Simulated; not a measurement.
Values are calculated unless marked as measured or tabulated.
Th VI, 85 electrons, occupied as [Hg] 6p5.

Code: a radial shooting solver on a logarithmic mesh with Libxc functionals. Model: scalar-relativistic Kohn-Sham, PBE, spin-polarised, spherical densities, finite nucleus; open shells are filled with parallel spins first (spin-orbit coupling, left out, can overturn this in heavy ions); Fermi nuclear charge, rms radius 5.7848 fm.

Energy parts (hartree):
total: -26428.8408
kinetic: 30772.3417
electron-nucleus: -66470.3683
Hartree: 9720.9579
exchange-correlation: -451.7721

Orbitals (lengths in bohr, moments of r in powers of bohr; <r^-3> diverges for s and p1/2):
orbital	occ.	eigenvalue (hartree)	<r^-3>	<r^4>	<r^2>	<r>
1s up	1	-4040.898	-	2.202e-07	0.0002786	0.01410
1s down	1	-4040.896	-	2.202e-07	0.0002786	0.01410
2s up	1	-750.8645	-	0.00003048	0.004174	0.05924
2s down	1	-750.8637	-	0.00003048	0.004174	0.05924
2p up	3	-629.1173	43280	0.00002714	0.003689	0.05487
2p down	3	-629.1160	43280	0.00002714	0.003689	0.05487
3s up	1	-189.5301	-	0.001077	0.02673	0.1528
3s down	1	-189.5291	-	0.001077	0.02673	0.1528
3p up	3	-155.5145	10410	0.001264	0.02843	0.1565
3p down	3	-155.5134	10410	0.001264	0.02843	0.1565
3d up	5	-124.8905	1179	0.0009741	0.02364	0.1422
3d down	5	-124.8894	1179	0.0009741	0.02364	0.1422
4s up	1	-48.97021	-	0.02207	0.1242	0.3318
4s down	1	-48.96857	-	0.02207	0.1242	0.3318
4p up	3	-37.84070	2702	0.03036	0.1442	0.3564
4p down	3	-37.83898	2702	0.03036	0.1442	0.3564
4d up	5	-26.26364	277.6	0.03858	0.1581	0.3706
4d down	5	-26.26174	277.6	0.03857	0.1581	0.3706
4f up	7	-13.86944	61.19	0.04676	0.1609	0.3701
4f down	7	-13.86742	61.19	0.04675	0.1609	0.3701
5s up	1	-12.14510	-	0.4137	0.5430	0.6972
5s down	1	-12.14082	-	0.4136	0.5430	0.6972
5p up	3	-8.74897	619.6	0.6793	0.6893	0.7840
5p down	3	-8.74485	619.6	0.6778	0.6889	0.7838
5d up	5	-5.07799	51.30	1.424	0.9719	0.9256
5d down	5	-5.07136	51.42	1.412	0.9686	0.9242
6s up	1	-3.36594	-	8.687	2.497	1.499
6s down	1	-3.33666	-	8.655	2.489	1.496
6p up	3	-2.48208	119.0	16.88	3.466	1.765
6p down	2	-2.44920	119.2	17.04	3.476	1.767

The highest occupied level is 6p down at -66.646 eV. The density falls to 0.001 e/bohr^3 at r = 3.36 bohr. Spin moment in Bohr magnetons: 1. For comparison, the ionisation energy in NIST's Atomic Spectra Database is 69 eV (theoretical). In exact Kohn-Sham theory the highest level is minus the ionisation energy, but local and semilocal functionals leave it too shallow, through self-interaction and a potential that decays too fast; potentials with the right tail come closer.

Run time: the run behind this took 0.22 s of wall time on one thread (processor not recorded).
